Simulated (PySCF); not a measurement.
Identify the compound

Molecular formula: C₇H₁₂O. Simulated spectra:

1H NMR (400 MHz, computed): δ 6.79 (d, 1H), 6.08 (m, 1H), 5.68 (m, 1H), 5.38 (m, 1H), 3.72 (q, 2H), 1.90 (d, 3H), 1.40 (t, 3H).

13C{1H} NMR (computed): δ 157.1 (CH), 134.7 (CH), 130.6 (CH), 109.4 (CH), 65.3 (CH2), 22.4 (CH3), 17.3 (CH3).

- structure optimised with GFN2-xTB
- σ from GIAO-PBE0/pcSseg-1
- code: PySCF 2.14
- gas phase, single conformer, non-relativistic, averaged over atoms made equivalent by symmetry, fast rotation or ring inversion

Chemical shifts δ = σref − σ; 1H (σref 31.72) and 13C (σref 186.93) against TMS, all at this level.

Task: Which candidate is it?
A. C[C@@H](C=O)C1CCC1
B. C=C(C)CC(=C)OC
C. C/C=C/C=C/OCC
D. CO[C@]1(C)C=C(C)C1

Result: C. 

- The formula gives 2 degrees of unsaturation (no ring in the answer).
- 7 carbon signals for 7 carbons: no two carbons are equivalent.
- Carbon types of the structure: 4 × CH, 1 × CH2, 2 × CH3, which accounts for all hydrogens.
- δC 157.1: alkene carbon bearing oxygen; an sp2 carbon further deshielded by the attached heteroatom.
- δC 134.7, 130.6: alkene CH; an sp2 carbon of a C=C bond.
- δC 109.4: β carbon of an enol-ether or enamine type C=C; the O or N lone pair pushes π density onto this β carbon and shields it.
- δC 65.3: sp3 CH2 bonded to O; pulled downfield by the heteroatom.
- δC 17.3: methyl carbon; saturated and bonded to C and H only.

The others: C[C@@H](C=O)C1CCC1 would give 10 signals for carbon-bound and other non-exchanging H, not 7; C=C(C)CC(=C)OC has carbons computed at 174.3, 156.2, 115.8, 84.6, 55.7, 49.0, 25.0, with a different DEPT pattern; CO[C@]1(C)C=C(C)C1 would give 6 signals for carbon-bound and other non-exchanging H, not 7.

Shifts are as computed. Against solution values, carbons near 30 ppm lie about +3 ppm off and those near 130 ppm about +5 ppm. Of 1211 compounds with measured shifts, 218 miss one by over three times the rms of a fit or turn the order of signals round; such compounds aren't used in these exercises. No couplings were computed; multiplicities are counted from neighbouring protons, with m where these are inequivalent, close in shift, in a saturated or five-membered ring or joined by F or P, and br s for small geminal =CH2 splittings.

Run times: 4 timed runs behind this (PBE0/pcSseg-1 NMR shielding; inputs of 20 atoms) took 30 s to 1.7 min of wall time each, on one thread of Intel Xeon at 2.5 GHz (where recorded). Some hosts were shared with other jobs.
